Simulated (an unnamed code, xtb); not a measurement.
One start relaxed at several levels (xtb for GFN2-xTB, else the unnamed code in def2-TZVP with def2 ECPs; the unnamed code runs restricted): SnF3Cl, start shape: tetrahedral.

```xyz
5

Sn    -0.0639     0.0646     0.0114
F      0.5527     1.3716     1.3871
F     -0.3687     1.0128    -1.7173
F     -1.7667    -0.7822     0.6147
Cl     1.6466    -1.6669    -0.2960
```
Charge 0, spin multiplicity 1.

Bonds are judged by distance (1.2 times the sum of covalent radii, 1.32 for bridging hydrogen, 1.5 where pieces are held stiffly; atoms across a flat four-ring of two O, N, S or halogen bridges, and doubly bridged s-block atoms, are not joined).

```csv
level,first stationary point,lowering from it (kcal/mol),final structure,point group,Cl–Sn bonds (Å),F–Sn bonds (Å),lowest mode (cm⁻¹),"rough cost (core-s, shared machine)"
GFN2-xTB,minimum,0.0,"same bonds, tetrahedral",C3v,2.253,1.948,78,-
PBE0-D3(BJ),minimum,0.0,"same bonds, tetrahedral",C3v,…,…,…,200
```

Problem. Estimate the withheld PBE0-D3(BJ) entries.

Solution. 
- PBE0-D3(BJ), Cl–Sn bonds (Å): 2.262
- PBE0-D3(BJ), F–Sn bonds (Å): 1.882
- PBE0-D3(BJ), lowest mode (cm⁻¹): 122
